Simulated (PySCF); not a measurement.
C3H12InN, charge +2, triplet (typed; the unrestricted solution is spin-contaminated), geometry from GFN2-xTB of the parent state (such geometries of metal compounds can be far from the true shape) (a state made from the parent by changing its charge; the spin is typed, not shown lowest) (all electrons, no relativity).

Input for PySCF:
```python
from pyscf import gto, scf

mol = gto.Mole()
mol.atom = '''
    In   -0.232940    0.000245    0.042429
    C     0.350240    2.266150    0.211383
    H     1.432643    2.315364    0.193711
    H    -0.077773    2.636921    1.135532
    H    -0.113999    2.694446   -0.669289
    C     0.827457   -0.305500    2.108164
    H     1.772623    0.224100    2.084912
    H     0.937647   -1.382887    2.158513
    H     0.146004    0.080509    2.857402
    C    -1.838399   -1.047188   -1.084933
    H    -2.809173   -0.755940   -0.689668
    H    -1.700592   -2.121355   -0.973157
    H    -1.764598   -0.762387   -2.133346
    N     1.669642   -0.801402   -1.279846
    H     1.571945   -1.797835   -1.470195
    H     2.577674   -0.674998   -0.835820
    H     1.718356   -0.338910   -2.186376
'''
mol.basis = 'sto-3g'
mol.charge = 2
mol.spin = 2
mol.verbose = 3
mol.build()

mf = scf.UHF(mol)
mf.kernel()
```

Problem. What does this run give for the Mulliken (on the basis functions themselves) charges in atom order, HOMO energy, <S^2>, nuclear repulsion energy?

Solution. 
- Mulliken (on the basis functions themselves) charges in atom order: In1 1.21, C2 -0.25, H3 0.14, H4 0.15, H5 0.14, C6 -0.25, H7 0.14, H8 0.14, H9 0.15, C10 -0.28, H11 0.15, H12 0.14, H13 0.14, N14 -0.51, H15 0.26, H16 0.26, H17 0.26
- HOMO energy: -17.76 eV
- <S^2>: 2.144
- nuclear repulsion energy: 496.4360 Eh

These values belong to the state on which the SCF converged, which isn't shown to be the lowest.
